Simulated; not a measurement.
Relaxation path of H6O3Si3 (intended: SMILES O1[SiH2]O[SiH2]O[SiH2]1) (unrefined distance-geometry conformer 4). Calculation: B3LYP (VWN5)-D3(BJ)/def2-TZVP, restricted.

```xyz
12

Si     0.7844     1.3983    -0.4035
O     -0.4411     0.9008    -1.4460
Si    -0.9570    -0.6989    -1.0895
O     -1.4276    -0.6609     0.5732
Si     0.0303    -0.6362     1.4668
O      1.2431     0.3064     0.7849
H      0.4053     2.7238     0.1490
H      1.9856     1.6648    -1.2386
H      0.1994    -1.5717    -1.2792
H     -2.1089    -1.0749    -1.8856
H     -0.2284    -0.3133     2.8896
H      0.5148    -2.0382     1.4787
```
Charge 0, spin multiplicity 1.

Energy above the end point at the optimiser's evaluations (trial steps that it rejected included):

(evaluation, kcal/mol): (1, 22.83); (2, 11.42); (3, 5.24); (4, 2.90); (5, 1.41); (6, 0.53); (7, 0.09); (8, 0.03); (9, 0.01); (10, 0.00); (11, 0.00); (12, 0.00)

Distances along the way (Å):

```tsv
evaluation	Si3–O4	O2–Si3	O4–Si5
1	1.73	1.72	1.71
3	1.66	1.65	1.66
5	1.65	1.65	1.65
7	1.65	1.64	1.65
9	1.65	1.64	1.64
12	1.64	1.64	1.64
```

Outcome: the intended bonds are there; minimum (D3h).
